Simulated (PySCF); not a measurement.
PySCF input for Al(Me)(OH)2(OH2) (CH₇AlO₃), SMILES O.[CH3][Al]([OH])[OH] (of its parts, which are bonded in the computed structure), neutral, multiplicity 1, PBE-D3(BJ)/def2-SVP. Geometry: PBE-D3(BJ)/def2-SVP. The values are those of a single conformer.

```python
import numpy as np
from pyscf import gto, scf, dft, df
from pyscf.hessian import thermo

mol = gto.M(
    atom='''
    Al    0.20003959   -0.05141633   -0.16709854
    C     1.63479776    1.24671065   -0.46119249
    H     2.26715423    0.96673723   -1.33048753
    H     2.30887523    1.34769260    0.41501690
    H     1.21475280    2.25111979   -0.67822012
    O     0.46153247   -1.60796097    0.59384468
    H     1.34580721   -1.95141848    0.78997806
    O    -1.24634341   -0.02876904   -1.19060131
    H    -1.44158705   -0.70435653   -1.85631358
    O    -1.11329896    0.53616529    1.25331516
    H    -1.10238164   -0.28959743    1.78714855
    H    -1.81704276    0.37248918    0.55984534
    ''',
    basis='def2-SVP',
    charge=0,
    spin=0,
    max_memory=1600,
    verbose=3,
)
mf = dft.RKS(mol, xc='pbe').density_fit(auxbasis='def2-universal-jkfit')
mf.disp = 'd3bj'
mf.grids.level = 3
mf.conv_tol = 1e-11
mf.max_cycle = 100
mf.kernel()

# [left out here: the lines that compute and print the analytic Hessian (its translational invariance restored by hand, since the grid's response is missing), thermochemistry and intensities]
```

It prints:

```
[...]
       3   H                 0.02  0.06 -0.01   -0.16 -0.20  0.05   -0.09  0.10  0.03
       4   H                -0.07 -0.03  0.01   -0.04 -0.06  0.02   -0.39 -0.24  0.08
       5   O                -0.02 -0.02  0.00    0.02  0.09 -0.05   -0.04  0.02 -0.01
       6   H                 0.03  0.12  0.08   -0.21 -0.32  0.19    0.22  0.46 -0.33
       7   O                -0.01  0.04 -0.01    0.07 -0.00  0.04    0.04  0.00  0.05
       8   H                 0.08 -0.01  0.02   -0.13  0.10  0.01    0.16 -0.05  0.06
       9   O                -0.03  0.01 -0.02   -0.01  0.01  0.00   -0.01  0.01 -0.00
      10   H                 0.36  0.34  0.48    0.12  0.01  0.00    0.12 -0.11 -0.19
      11   H                -0.03 -0.62  0.12    0.07 -0.14 -0.05    0.03  0.01 -0.04
Mode                                12                  13                  14
Irrep
Freq [cm^-1]                      601.0241            645.2589            662.4486
Reduced mass [au]                   1.2430              1.3333              1.4409
Force const [Dyne/A]                0.2646              0.3271              0.3725
Char temp [K]                     864.7398            928.3839            953.1161
Normal mode                   x     y     z       x     y     z       x     y     z
       0  Al                 0.02 -0.01  0.00    0.02 -0.01 -0.02    0.03 -0.01 -0.05
       1   C                -0.00 -0.04 -0.01    0.02 -0.00  0.12   -0.06  0.02  0.04
       2   H                 0.06  0.10 -0.00   -0.38 -0.29 -0.09   -0.19 -0.27  0.02
       3   H                -0.06  0.01  0.03    0.40  0.36 -0.23    0.07 -0.07 -0.05
       4   H                -0.13 -0.08  0.05   -0.14 -0.13 -0.19    0.17  0.08 -0.10
       5   O                 0.04  0.02 -0.01    0.02  0.01  0.00   -0.05  0.04  0.01
       6   H                -0.14 -0.29  0.19   -0.02 -0.09 -0.02    0.07  0.28 -0.07
       7   O                -0.08  0.05 -0.00   -0.04 -0.00 -0.01    0.01  0.01  0.04
       8   H                 0.71 -0.28  0.07   -0.06 -0.00 -0.00    0.27 -0.08  0.06
       9   O                -0.00  0.00 -0.01   -0.02  0.03 -0.00    0.03 -0.05 -0.01
      10   H                -0.03 -0.04 -0.07    0.20 -0.08 -0.16   -0.45  0.17  0.31
      11   H                -0.05  0.07  0.04   -0.05 -0.00  0.05   -0.00  0.10  0.01
Mode                                15                  16                  17
Irrep
Freq [cm^-1]                      672.2179            747.9048            813.0710
Reduced mass [au]                   1.5704              3.6565              3.1281
Force const [Dyne/A]                0.4181              1.2051              1.2184
Char temp [K]                     967.1718           1076.0684           1169.8282
Normal mode                   x     y     z       x     y     z       x     y     z
       0  Al                -0.02 -0.02  0.02    0.09  0.05  0.03   -0.00 -0.11  0.05
       1   C                 0.08 -0.05  0.01   -0.05 -0.04  0.00    0.01  0.05 -0.01
       2   H                 0.08  0.25 -0.07   -0.04 -0.06  0.02    0.03 -0.02  0.02
       3   H                 0.08  0.27 -0.03   -0.09 -0.09  0.04    0.03 -0.03 -0.01
       4   H                -0.33 -0.20  0.04   -0.05 -0.04  0.02    0.16  0.11 -0.02
       5   O                -0.00  0.10 -0.04   -0.01 -0.03  0.01   -0.03  0.11 -0.05
       6   H                -0.12 -0.08  0.13    0.04  0.07 -0.03    0.01  0.18 -0.11
       7   O                -0.01 -0.03 -0.03   -0.11 -0.02 -0.11   -0.02  0.01 -0.02
       8   H                -0.21  0.06 -0.05   -0.10  0.06 -0.20    0.11 -0.01 -0.04
       9   O                 0.03 -0.04  0.00    0.01  0.01  0.06   -0.00  0.03  0.03
      10   H                -0.34  0.15  0.28   -0.13  0.02  0.07    0.17 -0.10 -0.16
      11   H                -0.00  0.06  0.01    0.25 -0.10 -0.22    0.23 -0.15 -0.21
Mode                                18                  19                  20
Irrep
Freq [cm^-1]                      893.5117           1169.3921           1381.8545
Reduced mass [au]                   1.5432              1.2585              1.0519
Force const [Dyne/A]                0.7259              1.0140              1.1835
Char temp [K]                    1285.5644           1682.4949           1988.1809
Normal mode                   x     y     z       x     y     z       x     y     z
       0  Al                 0.08 -0.02  0.05   -0.01 -0.01  0.00    0.00 -0.00 -0.00
       1   C                -0.02  0.00 -0.02    0.10  0.09 -0.02    0.02 -0.04 -0.04
       2   H                 0.03 -0.02  0.03   -0.26 -0.43 -0.09   -0.22 -0.25 -0.13
       3   H                -0.07 -0.10  0.03   -0.25 -0.35  0.27   -0.32  0.57  0.16
       4   H                 0.04  0.03  0.03   -0.48 -0.16  0.05    0.22  0.18  0.54
       5   O                -0.02  0.04 -0.03    0.00  0.00 -0.00   -0.00  0.00  0.00
       6   H                 0.01  0.10 -0.05   -0.00  0.01 -0.00   -0.00 -0.00 -0.00
       7   O                -0.04  0.00 -0.02    0.00  0.00  0.00   -0.00  0.00  0.00
       8   H                -0.17 -0.00  0.02    0.01  0.00  0.00    0.01  0.00 -0.00
       9   O                -0.02 -0.01 -0.05    0.00  0.00 -0.00   -0.00  0.00 -0.00
      10   H                 0.15  0.02 -0.00    0.00 -0.00 -0.00    0.00  0.00 -0.00
      11   H                -0.51  0.22  0.48    0.00 -0.00 -0.00    0.00  0.00 -0.00
Mode                                21                  22                  23
Irrep
Freq [cm^-1]                     1383.1010           1581.4148           2964.3416
Reduced mass [au]                   1.0506              1.0712              1.0364
Force const [Dyne/A]                1.1841              1.5784              5.3656
Char temp [K]                    1989.9744           2275.3038           4265.0276
Normal mode                   x     y     z       x     y     z       x     y     z
       0  Al                -0.00  0.00 -0.00   -0.00  0.00 -0.00   -0.00 -0.00  0.00
       1   C                -0.03  0.03 -0.04   -0.00  0.00  0.00    0.04  0.03 -0.01
       2   H                 0.41 -0.39  0.42   -0.00 -0.00  0.00   -0.33  0.16  0.46
       3   H                 0.31  0.02 -0.29    0.00 -0.00 -0.00   -0.33 -0.04 -0.45
       4   H                -0.26  0.02  0.44   -0.00 -0.00 -0.00    0.22 -0.49  0.10
       5   O                 0.00  0.00  0.00   -0.00 -0.00 -0.00    0.00  0.00 -0.00
       6   H                -0.00 -0.01 -0.00   -0.00 -0.00  0.01   -0.00  0.00 -0.00
       7   O                 0.00 -0.00 -0.00   -0.00 -0.00  0.00    0.00  0.00  0.00
       8   H                -0.00 -0.00  0.00    0.03 -0.00 -0.01    0.00  0.00 -0.00
       9   O                 0.00 -0.00  0.00   -0.04 -0.05  0.00    0.00  0.00 -0.00
      10   H                -0.01 -0.00  0.00    0.50  0.21  0.33    0.00 -0.00  0.00
      11   H                 0.01 -0.00 -0.01    0.15  0.63 -0.32   -0.00  0.00 -0.00
Mode                                24                  25                  26
Irrep
Freq [cm^-1]                     3056.4165           3063.9728           3316.1868
Reduced mass [au]                   1.0994              1.1007              1.0598
Force const [Dyne/A]                6.0510              6.0884              6.8668
Char temp [K]                    4397.5029           4408.3746           4771.2545
Normal mode                   x     y     z       x     y     z       x     y     z
       0  Al                 0.00 -0.00 -0.00   -0.00  0.00 -0.00   -0.00  0.00  0.00
       1   C                 0.02 -0.04 -0.07   -0.06  0.05 -0.05    0.00 -0.00 -0.00
       2   H                -0.43  0.19  0.59    0.02 -0.01 -0.06    0.00  0.00 -0.00
       3   H                 0.29  0.03  0.36    0.38  0.07  0.50   -0.00 -0.00 -0.00
       4   H                -0.13  0.31 -0.08    0.26 -0.64  0.13   -0.00 -0.00  0.00
       5   O                 0.00  0.00  0.00    0.00 -0.00  0.00    0.00 -0.00 -0.00
       6   H                -0.00 -0.00 -0.00   -0.00 -0.00 -0.00    0.00 -0.00 -0.00
       7   O                 0.00  0.00  0.00    0.00 -0.00  0.00   -0.00 -0.00 -0.00
       8   H                 0.00  0.00 -0.00   -0.00 -0.00 -0.00   -0.00  0.01  0.01
       9   O                -0.00 -0.00 -0.00   -0.00 -0.00 -0.00   -0.04 -0.01 -0.04
      10   H                -0.00  0.00 -0.00   -0.00 -0.00  0.00   -0.02  0.09 -0.08
      11   H                 0.00  0.00  0.00    0.00  0.00  0.00    0.73  0.12  0.62
Mode                                27                  28                  29
Irrep
Freq [cm^-1]                     3630.1920           3822.3574           3830.3478
Reduced mass [au]                   1.0669              1.0676              1.0676
Force const [Dyne/A]                8.2841              9.1901              9.2289
Char temp [K]                    5223.0380           5499.5213           5511.0176
Normal mode                   x     y     z       x     y     z       x     y     z
       0  Al                 0.00 -0.00 -0.00   -0.00 -0.00  0.00    0.00 -0.00  0.00
       1   C                -0.00  0.00  0.00    0.00 -0.00  0.00    0.00  0.00  0.00
       2   H                -0.00 -0.00  0.00   -0.00  0.00  0.00   -0.00 -0.00  0.00
       3   H                -0.00 -0.00 -0.00    0.00  0.00 -0.00    0.00  0.00  0.00
       4   H                 0.00  0.00 -0.00   -0.00 -0.00  0.00    0.00 -0.00  0.00
       5   O                -0.00  0.00 -0.00   -0.05  0.02 -0.01    0.00 -0.00  0.00
       6   H                 0.01 -0.00  0.00    0.87 -0.36  0.20   -0.01  0.00 -0.00
       7   O                -0.00 -0.00  0.00    0.00 -0.00 -0.00   -0.01 -0.04 -0.04
       8   H                 0.00  0.00  0.00    0.00  0.01  0.00    0.21  0.66  0.67
       9   O                -0.01  0.05 -0.04    0.00 -0.00  0.00    0.00  0.00  0.00
      10   H                 0.01 -0.79  0.55   -0.00  0.01 -0.00    0.00  0.00 -0.00
      11   H                 0.08  0.03  0.05   -0.00 -0.00 -0.00   -0.01 -0.00 -0.01
temperature 298.1500 [K]
pressure 101325.00 [Pa]
Rotational constants [GHz] 3.66414 3.05771 2.68666
Symmetry number 1
Zero-point energy (ZPE) 0.08568 [Eh]   224963.477 [J/mol]
                           tot       elec      trans        rot        vib
Entropy [J/mol/K]       386.296      0.000    165.414    112.009    108.873
Cv [J/mol/K]            133.829      0.000     12.472     12.472    108.886
Cp [J/mol/K]            142.144      0.000     20.786     12.472    108.886
Internal energy [J/mol]                      3718.434   3718.434 242430.024
Internal energy [Eh]   -509.75494  -509.85010
Enthalpy [J/mol]                             6197.391   3718.434 242430.024
Enthalpy [Eh]          -509.75399
Gibbs free energy [J/mol]                  -43120.920 -29676.942 209969.559
Gibbs free energy [Eh] -509.79786
mode   freq/cm-1   IR/(km/mol)
   1       73.43        21.339
   2       76.55         0.873
   3      126.63        35.844
   4      158.69        32.397
   5      184.87        19.348
   6      214.11        58.171
   7      252.38        81.610
   8      290.45         5.528
   9      401.38        46.246
  10      457.03        70.842
  11      554.96        47.889
  12      585.45       135.189
  13      601.02       124.007
  14      645.26        72.381
  15      662.45         8.004
  16      672.22       183.587
  17      747.90       129.797
  18      813.07       230.696
  19      893.51       199.831
  20     1169.39        26.084
  21     1381.85         0.805
  22     1383.10         0.588
  23     1581.41        50.319
  24     2964.34         5.365
  25     3056.42         9.463
  26     3063.97         9.502
  27     3316.19       219.426
  28     3630.19       105.458
  29     3822.36        43.685
  30     3830.35        56.075
max |gradient| / (hartree/bohr): 7.361392603873936e-05
APT charges: [ 1.5151 -0.4133  0.0094  0.0019  0.0084 -0.8405  0.2599 -0.8615  0.2647
 -0.6422  0.3155  0.3827]
```

The run converged.
